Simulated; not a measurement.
## Nudged elastic band run: BCl2H4N

Input file:

```yaml
crystal:
  periodic: [false, false, false]
  atoms:
    - { symbol: B, position_ang: [0.099787, -0.703309, 0.157643] }
    - { symbol: "N", position_ang: [0.017884, -0.273556, 1.486571] }
    - { symbol: H, position_ang: [-0.855587, -0.278276, 2.008899] }
    - { symbol: H, position_ang: [0.830321, 0.052055, 2.005927] }
    - { symbol: Cl, position_ang: [1.660978, -0.674532, -0.690917] }
    - { symbol: Cl, position_ang: [-1.359657, -1.266284, -0.685743] }
    - { symbol: H, position_ang: [-0.665323, 3.166445, 1.25383] }
    - { symbol: H, position_ang: [-0.518803, 2.431258, 1.194191] }
basis:
  gaussian: { orbitals: "6-31G*" }
hamiltonian:
  xc: pbe
  dispersion: d4
neb:
  order_check: false
  images: 7
  f_tol: 0.05
  max_iterations: 60
  spring: { min: 2.0, max: 10.0 }
  final_atoms:
    - { symbol: B, position_ang: [-0.01855788, 0.44465936, 0.05536671] }
    - { symbol: "N", position_ang: [-0.1694835, 0.33130336, 1.68290292] }
    - { symbol: H, position_ang: [-0.29263652, -0.65652441, 1.95181424] }
    - { symbol: H, position_ang: [0.67323777, 0.68981375, 2.15429291] }
    - { symbol: Cl, position_ang: [1.4970653, -0.55188907, -0.32135761] }
    - { symbol: Cl, position_ang: [-1.59793853, -0.27675857, -0.59059249] }
    - { symbol: H, position_ang: [0.10853676, 1.61453562, -0.21405775] }
    - { symbol: H, position_ang: [-0.9906234, 0.85866095, 2.01203207] }
  initial_path:
    images:
      - { positions_ang: [[0.099787, -0.703309, 0.157643], [0.017884, -0.273556, 1.486571], [-0.855587, -0.278276, 2.008899], [0.830321, 0.052055, 2.005927], [1.660978, -0.674532, -0.690917], [-1.359657, -1.266284, -0.685743], [-0.665323, 3.166445, 1.25383], [-0.518803, 2.431258, 1.194191]] }
      - { positions_ang: [[0.07786807, -0.55777865, 0.1323086], [0.01022171, -0.16480407, 1.59867843], [-0.8656017, -0.21691147, 2.12881107], [0.83680002, 0.16739234, 2.11183735], [1.65446828, -0.56856243, -0.72900652], [-1.41633371, -1.01681564, -0.73512175], [-0.60707978, 2.69413719, 1.01916399], [-0.4807429, 2.11714373, 1.20372983]] }
      - { positions_ang: [[0.05594914, -0.4122483, 0.10697419], [0.00255943, -0.05605213, 1.71078586], [-0.87561639, -0.15554694, 2.24872314], [0.84327903, 0.28272968, 2.21774771], [1.64795855, -0.46259285, -0.76709604], [-1.47301042, -0.76734727, -0.7845005], [-0.54883655, 2.22182938, 0.78449798], [-0.44268279, 1.80302945, 1.21326866]] }
      - { positions_ang: [[0.03403021, -0.26671796, 0.08163979], [-0.00510286, 0.0526998, 1.82289329], [-0.88563109, -0.09418241, 2.36863521], [0.84975805, 0.39806702, 2.32365806], [1.64144883, -0.35662328, -0.80518556], [-1.52968713, -0.51787891, -0.83387925], [-0.49059333, 1.74952157, 0.54983197], [-0.40462269, 1.48891518, 1.22280749]] }
      - { positions_ang: [[0.01211128, -0.12118761, 0.05630539], [-0.01276514, 0.16145173, 1.93500072], [-0.89564578, -0.03281789, 2.48854728], [0.85623707, 0.51340436, 2.42956841], [1.6349391, -0.25065371, -0.84327508], [-1.58636383, -0.26841054, -0.883258], [-0.43235011, 1.27721376, 0.31516596], [-0.36656259, 1.1748009, 1.23234632]] }
      - { positions_ang: [[0.00444399, 0.02027414, 0.05607072], [-0.05194473, 0.20391464, 1.87197627], [-0.74489346, -0.18874452, 2.35436402], [0.81048725, 0.55750671, 2.36074954], [1.60047065, -0.32596255, -0.71279572], [-1.58925751, -0.27049755, -0.81009162], [-0.29712839, 1.36154422, 0.18286003], [-0.52257779, 1.09576591, 1.42726776]] }
      - { positions_ang: [[-0.0032233, 0.16173588, 0.05583605], [-0.09112432, 0.24637755, 1.80895182], [-0.59414115, -0.34467115, 2.22018076], [0.76473742, 0.60160906, 2.29193066], [1.5660022, -0.40127139, -0.58231635], [-1.59215118, -0.27258456, -0.73692524], [-0.16190668, 1.44587469, 0.05055411], [-0.67859299, 1.01673093, 1.6221892]] }
      - { positions_ang: [[-0.01089059, 0.30319762, 0.05560138], [-0.13030391, 0.28884046, 1.74592737], [-0.44338883, -0.50059778, 2.0859975], [0.7189876, 0.6457114, 2.22311179], [1.53153375, -0.47658023, -0.45183698], [-1.59504486, -0.27467156, -0.66375887], [-0.02668496, 1.53020515, -0.08175182], [-0.8346082, 0.93769594, 1.81711064]] }
      - { positions_ang: [[-0.01855788, 0.44465936, 0.05536671], [-0.1694835, 0.33130336, 1.68290292], [-0.29263652, -0.65652441, 1.95181424], [0.67323777, 0.68981375, 2.15429291], [1.4970653, -0.55188907, -0.32135761], [-1.59793853, -0.27675857, -0.59059249], [0.10853676, 1.61453562, -0.21405775], [-0.9906234, 0.85866095, 2.01203207]] }
```

Command:

```bash
$ dft run input.yaml --threads 1 --pin off --max-ram 2048MiB --backend cpu --events-out ev --progress --plain --runs-dir out
```

Output, in part (warnings, iteration lines, the closing report on the highest movable image, with atoms numbered from 0):

```
NEB end point (image 0): max|allowed force component| = 2.811e-2 eV/Å (the criterion of neb.relax_end_points is 1.000e-2)
NEB end point (image 8): max|allowed force component| = 2.333e-2 eV/Å (the criterion of neb.relax_end_points is 1.000e-2)
NEB iter   1: max|band force component| = 8.079e0 eV/Å  barrier→ = 3.9581 eV  barrier← = 4.1471 eV  Δτ_max = 0.2000 Å  (234 SCF iters)
NEB iter   2: max|band force component| = 3.699e0 eV/Å  barrier→ = 2.9381 eV  barrier← = 3.1272 eV  Δτ_max = 0.2000 Å  (207 SCF iters)
NEB iter   3: max|band force component| = 5.442e0 eV/Å  barrier→ = 2.3808 eV  barrier← = 2.5699 eV  Δτ_max = 0.1013 Å  (216 SCF iters)
NEB iter   4: max|band force component| = 2.424e0 eV/Å  barrier→ = 2.1447 eV  barrier← = 2.3337 eV  Δτ_max = 0.1997 Å  (185 SCF iters)
NEB iter   5: max|band force component| = 2.032e0 eV/Å  barrier→ = 1.8375 eV  barrier← = 2.0265 eV  Δτ_max = 0.1756 Å  (210 SCF iters)
NEB iter   6: max|band force component| = 1.009e0 eV/Å  barrier→ = 1.7054 eV  barrier← = 1.8945 eV  Δτ_max = 0.0903 Å  (197 SCF iters)
NEB iter   7: max|band force component| = 7.640e-1 eV/Å  barrier→ = 1.6408 eV  barrier← = 1.8298 eV  Δτ_max = 0.0618 Å  (194 SCF iters)
NEB iter   8: max|band force component| = 9.609e-1 eV/Å  barrier→ = 1.6298 eV  barrier← = 1.8188 eV  CI = image 4  Δτ_max = 0.1843 Å  (199 SCF iters)
NEB iter   9: max|band force component| = 7.198e-1 eV/Å  barrier→ = 1.7860 eV  barrier← = 1.9751 eV  CI = image 4  Δτ_max = 0.1556 Å  (202 SCF iters)
NEB iter  10: max|band force component| = 8.919e-1 eV/Å  barrier→ = 1.7365 eV  barrier← = 1.9255 eV  CI = image 4  Δτ_max = 0.0589 Å  (196 SCF iters)
NEB iter  11: max|band force component| = 3.093e-1 eV/Å  barrier→ = 1.7478 eV  barrier← = 1.9368 eV  CI = image 4  Δτ_max = 0.0185 Å  (196 SCF iters)
NEB iter  12: max|band force component| = 1.644e-1 eV/Å  barrier→ = 1.7458 eV  barrier← = 1.9349 eV  CI = image 4  Δτ_max = 0.0185 Å  (201 SCF iters)
NEB iter  13: max|band force component| = 5.705e-2 eV/Å  barrier→ = 1.7457 eV  barrier← = 1.9347 eV  CI = image 4  Δτ_max = 0.0043 Å  (197 SCF iters)
NEB iter  14: max|band force component| = 2.668e-2 eV/Å  barrier→ = 1.7456 eV  barrier← = 1.9346 eV  CI = image 4  Δτ_max = 0.0000 Å  (339 SCF iters)
Total energy: -27263.70939417 eV, -1001.9228402298 hartree
Atom 0 at    -0.085628     0.188171     0.262228 Å, force    -0.007407    -0.002612    -0.002595 eV/Å
Atom 1 at    -0.072935     0.213598     1.808258 Å, force     0.009616    -0.015414     0.012088 eV/Å
Atom 2 at    -0.850305    -0.250931     2.281022 Å, force    -0.004659     0.007508    -0.004685 eV/Å
Atom 3 at     0.827288     0.046507     2.261449 Å, force    -0.000447     0.002182    -0.004276 eV/Å
Atom 4 at     1.533725    -0.101434    -0.498898 Å, force     0.003323     0.000698     0.000926 eV/Å
Atom 5 at    -1.547704    -0.605822    -0.458006 Å, force     0.002261    -0.000307     0.000979 eV/Å
Atom 6 at    -0.314148     1.566277     0.048438 Å, force    -0.002232     0.003359    -0.004847 eV/Å
Atom 7 at    -0.280693     1.397434     1.025909 Å, force    -0.000454     0.004587     0.002411 eV/Å
Dipole moment:    -0.023000     0.204669     0.701658 e Å
```

The forces met the threshold. Another band between the same ends (7 images) ends at a top of the same energy, where a vibrational analysis finds 1 clearly imaginary mode. The orbitals stay closed-shell, which can raise the energy where a bond breaks towards radicals; this wasn't checked here.

Final band (atoms are numbered from 1 in the order of the input):

| image | path coordinate (Å) | energy (kJ/mol) | H7–H8 (Å) | B1–H7 (Å) | N2–H8 (Å) |
| --- | --- | --- | --- | --- | --- |
| 0 | 0.00 | 0.0 | 0.75 | 4.09 | 2.77 |
| 1 | 1.63 | 3.2 | 0.75 | 3.02 | 2.74 |
| 2 | 2.49 | 43.0 | 0.75 | 2.18 | 2.14 |
| 3 | 2.94 | 122.3 | 0.81 | 1.70 | 1.76 |
| 4 | 3.29 | 168.4 | 0.99 | 1.41 | 1.43 |
| 5 | 3.56 | 130.3 | 1.25 | 1.31 | 1.19 |
| 6 | 3.90 | 50.0 | 1.62 | 1.23 | 1.04 |
| 7 | 4.52 | -8.6 | 2.33 | 1.21 | 1.03 |
| 8 | 5.88 | -18.2 | 2.60 | 1.21 | 1.03 |

Time of the run: 2.9 min on 1 thread of Intel(R) Xeon(R) Platinum 8488C (Sapphire Rapids), on a shared host, peak memory 0.13 GiB.
